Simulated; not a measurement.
Reactions of C$_{2}$H$_{5}$IOSi, SMILES `C=C[SiH](O)I`.

Program: an electronic-structure code. Geometries: PBE0-D4/def2-TZVP. ΔE: electronic, gas phase. CBS: MP2 limit from def2 TZ/QZ plus the TZ coupled-cluster correction, frozen cores. This one scheme is used for every species, atoms too. Functionals use def2-TZVPP. No spin–orbit coupling; open shells (•) take unrestricted orbitals. Spin–orbit coupling would lower the free atoms: strongly for I. Elements past krypton have def2 core potentials. Bonds to Ge, I are less sure, by a few kJ/mol each and by 10 to 20 or more in all where they break to atoms, as the def2 sets lack core-valence functions. Scalar relativity is left out up to krypton. One conformer a species, not always the lowest.

```
                                                           reaction  CCSD(T)/CBS(def2) (eV)
            `C=C[SiH](O)I` + `F[SiH3]` → `O[SiH](I)[SiH2]F` + `C=C`                    0.23
`C=C[SiH](O)I` + `[NH2][GeH2][F]` → `C=C[NH][GeH2][F]` + `O[SiH2]I`                    0.56
                      `C=C[SiH](O)I` + `CF` → `O[SiH](I)CF` + `C=C`                    0.26
                                 `C=C[SiH](O)I` → I• + `C=C[SiH]O`•                    3.90
                        `C=C[SiH](O)I` + H–F → `O[SiH](F)I` + `C=C`                       ?
                           `C=C[SiH](O)I` → `[SiH3][C@H]1O[C@@H]1I`                       ?
                        `C=C[SiH](O)I` + CH₄ → `C[SiH](O)I` + `C=C`                       ?
                        `C=C[SiH](O)I` + HCl → `C=C[SiH](O)Cl` + HI                   -0.13
           `C=C[SiH](O)I` + `O[SiH2]O` → `C=C[SiH](O)O[SiH2]O` + HI                   -0.35
```

(1) Fill in the missing values. (An estimate is asked.)

Largest T1 diagnostic: 0.027, for `C=C[SiH]O`•, so its coupled-cluster energy is less sure.

## Answers

(1) The program gave: `C=C[SiH](O)I` + H–F → `O[SiH](F)I` + `C=C`: -1.42 eV; `C=C[SiH](O)I` → `[SiH3][C@H]1O[C@@H]1I`: +3.87 eV; `C=C[SiH](O)I` + CH₄ → `C[SiH](O)I` + `C=C`: +0.06 eV.

Wall-clock times of runs on species here (2 to 15 atoms): PBE0-D4/def2-TZVPP single point (20 runs), 0.15 to 14 s each on 2 to 4 threads, plus one NVIDIA H100 GPU for one of the runs; CCSD(T)/def2-TZVPP single point (20 runs), 0.25 s to 5.2 min each on 2 to 4 threads, plus one NVIDIA H100 GPU for 2 of the runs. They ran on various AMD EPYC, Arm Neoverse and Intel Xeon processors (where recorded). Some hosts and some GPUs were shared, so the times are rough. The program was a development build.
